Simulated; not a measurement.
# Reading a saddle point

A first-order saddle point of CH₇FOSi, closed shell, PBE0-D4/def2-TZVP, with one imaginary mode of 923i cm⁻¹:

```
11
angstrom
Si -0.6009 0.3087 -0.5707
F 1.3707 0.6200 -0.8151
H -0.5513 -0.2713 -1.9285
H -1.9056 -0.1224 0.0029
O -0.7317 1.9172 -0.3041
H 1.0269 -0.1898 0.0328
C 0.3253 -0.9634 0.8273
H 0.0525 2.4150 -0.5482
H -0.1994 -1.8544 0.4811
H 1.3430 -1.2897 1.0881
H -0.1295 -0.5699 1.7343
```

Basis: def2-TZVPP and def2-QZVPP; cores frozen in the correlated methods. Extrapolation: Hartree–Fock as exp(−7.88 √X), correlation as X^−2.97.

(1) Which contacts change along the imaginary mode, and what lies on either side? (A judgement: the text doesn't fix the answer.)

(2) Which side is lower, and how far does the saddle lie above each? (To be estimated.)

No T1 diagnostic of these runs exceeds 0.012.

Results:

(1) By the calculation: The step is SiH₃OF ([OH][SiH2][F]) + CH₄ → CH₆OSi ([CH3][SiH2][OH]) + HF, with the molecules in contact on both sides. Shortening one way: Si1–C7, F2–H6; lengthening the same way: Si1–F2, H6–C7.
```csv
pair,one side (Å),saddle (Å),other side (Å)
Si1–C7,3.81,2.10,1.85
F2–H6,2.88,1.22,0.94
Si1–F2,1.60,2.01,3.67
H6–C7,1.09,1.31,3.08
```

(2) By the calculation: The side with Si1–F2, H6–C7 short is lower by 121.7 kJ/mol; the saddle lies 297.3 kJ/mol above it and 175.6 kJ/mol above the other (CCSD(T) at an estimated basis limit (MP2 extrapolated from triple and quadruple zeta, plus CCSD(T) − MP2 in triple zeta); electronic energies).

Labels in which every atom is bracketed show which atoms are joined, not bond orders.

For scale, one of the runs: CCSD(T)/def2-TZVPP, 233 basis functions, launched by `dft run in.yaml --threads 4 --pin off --events-out ev --progress --plain --max-ram 9574MiB`. Time: 2.5 min of wall clock on 4 CPU threads of an AMD EPYC; the host was shared. Peak host memory: 4.2 GiB.
